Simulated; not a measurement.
H$_{6}$Al$_{2}$O$_{4}$, singlet, at the geometry of the source list; SC-NEVPT2/STO-3G, CASSCF(4,4).

The program was given this input:
Input:
```yaml
crystal:
  periodic: [false, false, false]
  atoms:
    - {symbol: Al, position_ang: [1.26790000, -0.09350000, -0.02420000]}
    - {symbol: Al, position_ang: [-1.27290000, 0.09270000, 0.03640000]}
    - {symbol: H, position_ang: [-0.07830000, 1.23850000, 0.03930000]}
    - {symbol: O, position_ang: [2.02770000, 0.00210000, 1.42150000]}
    - {symbol: H, position_ang: [2.40600000, 0.08250000, 2.28360000]}
    - {symbol: O, position_ang: [1.93580000, 0.00740000, -1.51500000]}
    - {symbol: H, position_ang: [2.21090000, 0.01280000, -2.41720000]}
    - {symbol: H, position_ang: [0.07380000, -1.23660000, 0.00420000]}
    - {symbol: O, position_ang: [-1.97650000, -0.04710000, 1.50640000]}
    - {symbol: H, position_ang: [-2.26040000, -0.11350000, 2.40470000]}
    - {symbol: O, position_ang: [-2.00330000, 0.03360000, -1.42700000]}
    - {symbol: H, position_ang: [-2.33090000, 0.02100000, -2.31280000]}
basis:
  gaussian:
    orbitals: STO-3G
magnetization: {spin_polarized: false}
correlation: {method: sc_nevpt2, electrons: all, active_space: {window: {electrons: 4, orbitals: 4}}}
```

Output, abridged:

```
Functional definition: HF
556 factors; integrals over basis functions are off by at most 7.0e-5 eV
mean field evaluation 1: about -21134.5020 eV, gradient 4.2e1 eV
mean field evaluation 2: about -21134.5777 eV, gradient 4.2e1 eV
mean field evaluation 4: about -21140.1344 eV, gradient 1.3e0 eV
mean field evaluation 8: about -21140.1385 eV, gradient 1.4e-4 eV
mean field -21140.13848539 eV, -776.8857600376 hartree, gradient 2.2e-6 eV, S^2 0.000000; 0 other end points of the search recorded, 0 dependent functions left out
reference -21140.13848539 eV, -776.8857600376 hartree; 32, 32 occupied and 12, 12 virtual orbitals, 556 factors
state -21140.94411779 eV, -776.9153664823 hartree
state -21140.94411779 eV, -776.9153664823 hartree; corrected -21145.28180033 eV, -777.0747733755 hartree
state -21140.82176345 eV, -776.9108700432 hartree
state -21140.82176345 eV, -776.9108700432 hartree; corrected -21145.28189761 eV, -777.0747769504 hartree
state -21140.82176345 eV, -776.9108700432 hartree; corrected -21145.28189761 eV, -777.0747769504 hartree
state -21140.94199463 eV, -776.9152884574 hartree
state -21140.94199463 eV, -776.9152884574 hartree; corrected -21145.27911256 eV, -777.0746746016 hartree
state -21140.82176345 eV, -776.9108700432 hartree; corrected -21145.28189761 eV, -777.0747769504 hartree
state -21140.94315466 eV, -776.9153310877 hartree
state -21140.94315466 eV, -776.9153310877 hartree; corrected -21145.28086845 eV, -777.0747391294 hartree
state -21140.82176345 eV, -776.9108700432 hartree; corrected -21145.28189761 eV, -777.0747769504 hartree
WARN: the results are in doubt because another end's mean lies 0.122 eV lower, and its corrected mean 0.000 eV higher
Total energy: -21145.28189761 eV, -777.0747769504 hartree
In doubt: another end's mean lies 0.122 eV lower, and its corrected mean 0.000 eV higher
```
